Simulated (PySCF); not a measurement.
## [Mn(CN)5]2-: what the settings change

[Mn(CN)5]2-: Mn(III) (d4), charge -2. The structure is a PBE0-D3(BJ)/def2-SVP, IEF-PCM water geometry optimised for multiplicity 5; coordination trigonal bipyramidal, point group D3h, metal–donor distances 2.01–2.07 Å.

The d shell alone is too small an active space for [Mn(CN)5]2- (an active orbital has only 0.68 squared overlap with the free ion's shell): its levels, fitted parameters, g values and moments show what this model gives and aren't sound predictions.

```
11

Mn    0.0000    0.0000    0.0000
C     0.0000    0.0000    2.0061
N     0.0000    0.0000    3.1714
C     0.0000    0.0000   -2.0061
N     0.0000    0.0000   -3.1714
C     2.0718    0.0000    0.0000
N     3.2378    0.0000    0.0000
C    -1.0359    1.7942    0.0000
N    -1.6189    2.8040    0.0000
C    -1.0359   -1.7942    0.0000
N    -1.6189   -2.8040    0.0000
```

Method (PySCF 2.14, density fitting): CASSCF(4,5) with orbitals averaged over all microstates of the shell, strongly contracted NEVPT2 on the averaged canonical orbitals; basis x2c-TZVPall on the metal, x2c-SVPall elsewhere; spin-free X2C; IEF-PCM water; spin-orbit coupling by state interaction with the mean-field operator over all roots.

Base run: NEVPT2 ground state 5A1', next 3A2'' at 15251, then 3A1'' at 15730 cm⁻¹, B(CASSCF) 986, ζ 317 cm⁻¹, D 2.27 cm⁻¹, g 1.991 1.991 2.002, μeff(300 K) 4.89 μB.

Task: What happens with the basis x2c-TZVPall on all atoms?

Result: NEVPT2 ground state 5A1', next 3A2'' at 15194, then 3A1'' at 15643 cm⁻¹, B(CASSCF) 990, ζ 318 cm⁻¹, D 2.30 cm⁻¹, g 1.991 1.991 2.002, μeff(300 K) 4.89 μB. It took 79 s against 23 s on a shared host of the same kind.

Task: What happens with orbitals averaged over the highest spin alone?

Result: NEVPT2 ground state 5A1', next 3A2'' at 16250, then 3A1'' at 16678 cm⁻¹, B(CASSCF) 1045, ζ 332 cm⁻¹, D 2.51 cm⁻¹, g 1.989 1.989 2.002, μeff(300 K) 4.89 μB.

NEVPT2 lifts 5E'' from 26819 to 34205 cm⁻¹; on the d shell alone such lifts tend to overshoot. NEVPT2 on the d shell alone tends to put d–d bands too high for such charged or covalently bound ions.

Hardware used for the timed runs behind this: one thread of Arm Neoverse V2. The machines were shared with other jobs.
